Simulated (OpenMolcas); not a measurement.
Pd2+ (d8) in a complex was computed by CASSCF with the d shell active (OpenMolcas, ANO-RCC-VDZP on the metal). Its lowest spin-free states, and all those of the highest spin:

```csv
2S+1,Degeneracy,E (cm-1)
3,2,0.0
1,1,36.0
3,2,2881
1,2,9907
3,1,10096
3,2,10749
1,2,13189
3,2,18007
1,2,23298
1,2,23388
1,1,24633
3,1,25417
```

**Question.** Is the site octahedral, tetrahedral or cube-like, axial, or of lower symmetry?

**Answer.** The states with 2S+1 = 3 have orbital degeneracies 2, 2, 1, 2, 2, 1. There are pairs but no triples, so the site is axial: not cubic, but with a proper or improper axis of order three or more. The run had Pd2+ with 2 ligands (cyanide (C-bound)) in linear coordination (D∞h) at 1.98 Å. Ligand basis ANO-RCC-VDZP.

Without dynamic correlation the repulsion within the d shell is too large (B by tens of per cent), so at a given field states of lower spin stand too high. Real 4d8 and 5d8 ions are as a rule square planar and diamagnetic. The least metal-like active orbital is 66 % on the metal (Löwdin) and no ligand orbital is active, so the numbers are rough. Ligand-to-metal charge-transfer states are missing. With cyanide B can be far above the real value. With no ligand orbital active B as a rule stays too high, so bands that hang on it stand too high and its fall with covalency is understated. No π* orbital is active, which lowers the field, and the bond length is a model value, so 10Dq can be off either way by tens of per cent, and charge-transfer states below the high d-d states are missing. No measured value stands beside these numbers; the geometry is a model, was not optimised and need not be the one that this ion takes.

Run time: the OpenMolcas run behind this (5 atoms in its input) took 10 s (wall time) on one thread of Arm Neoverse V2. Launch command: `OMP_NUM_THREADS=1 MOLCAS_MEM=2457 MOLCAS_PROJECT=a pymolcas a.inp > a.log`. The host was shared, so the time is rough.
